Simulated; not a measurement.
Reactions of `C=N[SiH2]N[SiH3]`.

Isolated molecules relaxed with PBE0-D4/def2-TZVP; ΔE leaves out vibrations. CCSD(T)/CBS adds triple-zeta CCSD(T) − MP2 to the extrapolated MP2 energy (def2 sets, frozen cores). This one scheme is used for every species, atoms too. Functionals use def2-TZVPP. Open shells (•) are unrestricted, without spin–orbit coupling. Spin–orbit coupling would lower the free atoms: a little for C, Si. Each species was taken in one conformer, which may not be the lowest.

| reaction | CCSD(T)/CBS(def2) (kJ/mol) |
| --- | --- |
| `C=N[SiH2]N[SiH3]` + NH₃ → `C=N[SiH2]N` + `N[SiH3]` | 14 |
| `C=N[SiH2]N[SiH3]` + `CS[SiH](O)O` → `O[SiH](O)S[SiH3]` + `C=N[SiH2]NC` | ? |
| `C=N[SiH2]N[SiH3]` → C• + 8 H• + 2 N• + 2 Si• | 4515 |
| `C=N[SiH2]N[SiH3]` + `[CH3][Al]([OH])[OH]` → `[CH3][Al]([OH])[O][SiH3]` + `C=N[SiH2]N` | ? |
| `C=N[SiH2]N[SiH3]` → `C=N[SiH](N)[SiH3]` | 60 |
| `C=N[SiH2]N[SiH3]` + `N[SiH2][SiH2]Cl` → `[SiH3]N[SiH2][SiH2]Cl` + `C=N[SiH2]N` | 1 |
| `C=N[SiH2]N[SiH3]` + `O[Si](O)(F)Cl` → `O[Si](F)(Cl)O[SiH3]` + `C=N[SiH2]N` | ? |
| `C=N[SiH2]N[SiH3]` → `C=N[SiH2]N` + `[SiH2]` | 291 |
| `C=N[SiH2]N[SiH3]` + `CC(N)O` → `CC(O)N[SiH3]` + `C=N[SiH2]N` | 11 |
| `C=N[SiH2]N[SiH3]` + H₂O → `O[SiH2]N[SiH3]` + `C=N` | -57 |

**Question.** Fill in the missing values. (Best estimate.)

**Answer.** The calculation gave: `C=N[SiH2]N[SiH3]` + `CS[SiH](O)O` → `O[SiH](O)S[SiH3]` + `C=N[SiH2]NC`: +20.1 kJ/mol; `C=N[SiH2]N[SiH3]` + `[CH3][Al]([OH])[OH]` → `[CH3][Al]([OH])[O][SiH3]` + `C=N[SiH2]N`: -55.8 kJ/mol; `C=N[SiH2]N[SiH3]` + `O[Si](O)(F)Cl` → `O[Si](F)(Cl)O[SiH3]` + `C=N[SiH2]N`: -48.4 kJ/mol.

Largest T1 diagnostic: 0.014, for `[SiH2]`.

Wall-clock times of runs on species here (3 to 14 atoms): PBE0-D4/def2-TZVPP single point (20 runs), 0.2 to 10 s each on 2 to 4 threads, plus one NVIDIA H100 GPU for one of the runs; PBE0-D4/def2-TZVP vibrational analysis (13 runs), 0.8 s to 4 min each on 2 to 4 threads. They ran on various AMD EPYC, Arm Neoverse and Intel Xeon processors (where recorded). Some hosts and some GPUs were shared, so the times are rough. The program was a development build.
